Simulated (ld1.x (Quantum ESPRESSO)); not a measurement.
**radon, TM: configuration errors across variants**

Rn, norm-conserving Troullier–Martins (Kleinman–Bylander form), made with ld1.x (Quantum ESPRESSO) 7.5 (PBE, scalar-relativistic). Core [Xe] 4f14 5d10, reference 6s2 6p6. Waves: 6s (bound): rc 1.75 bohr; 6p (bound): rc 2.00 bohr; 6d channel at 0.45 Ry: rc 2.15 bohr. Local part: all-electron potential smoothed inside 1.45 bohr (lloc = -1). Core correction: a·sin(br)/r model core, default radius (core density twice the valence density).

All-electron excitation energies from the reference (eV): (1) 6s2 6p5 11.750; (2) 6s2 6p4 32.132; (3) 6s2 6p3 61.837; (4) 6s2 6p5.5 4.846; (5) 6s1 6p6 26.724.

The default core radius of the base comes out at 1.47 bohr.

Tests that are not counted but printed errors over 1 eV. “base”: 6s2 6p2 (solver errors, printed error -22.1 eV). “core correction none”: 6s2 6p2 (solver errors, printed error -9.5 eV). “core correction a·sin(br)/r model core inside 0.70 bohr”: 6s2 6p2 (solver errors, printed error -14.6 eV). “core correction a·sin(br)/r model core inside 1.10 bohr”: 6s2 6p2 (solver errors, printed error -17.5 eV). “core correction a·sin(br)/r model core inside 1.32 bohr”: 6s2 6p2 (solver errors, printed error -22.1 eV).

A true bound ghost makes a file unfit for plane-wave use even where its test errors are small: the radial tests pick states by their node count and pass the ghost by. Where a test does run into it, the solver fails or the error is huge.

Errors AE − PS in meV (a dash: test not solved or not reliable):

```tsv
change	(1)	(2)	(3)	(4)	(5)	bound ghosts
base	-11	-46	-124	-3.4	-59	s, p
core correction none	-11	-42	-100	-3.4	-19	s, p
core correction a·sin(br)/r model core inside 0.70 bohr	-11	-46	-123	-3.4	-59	s, p
core correction a·sin(br)/r model core inside 1.10 bohr	-11	-46	-123	-3.4	-59	s, p
core correction a·sin(br)/r model core inside 1.32 bohr	-11	-46	-123	-3.4	-59	s, p
core correction a·sin(br)/r model core inside 1.48 bohr	-11	-46	-124	-3.4	-59	s, p
core correction a·sin(br)/r model core inside 1.70 bohr	-11	-49	-132	-3.5	-56	s, p
core correction a·sin(br)/r model core inside 1.88 bohr	-12	-54	-147	-3.7	-50	s, p
core correction a·sin(br)/r model core inside 2.06 bohr	-13	-59	-160	-3.9	-42	s, p
```

(1) Give the same row for: core correction a·sin(br)/r model core inside 0.92 bohr.

Results:

(1) -11, -46, -123, -3.4, -59; bound ghosts: s, p. Not counted: 6s2 6p2 (solver errors, printed error -16.4 eV).

Time and hardware: 10 timed runs behind this took 1.5 to 2.2 s of wall time each (median 1.5 s), on one thread (processor not recorded).
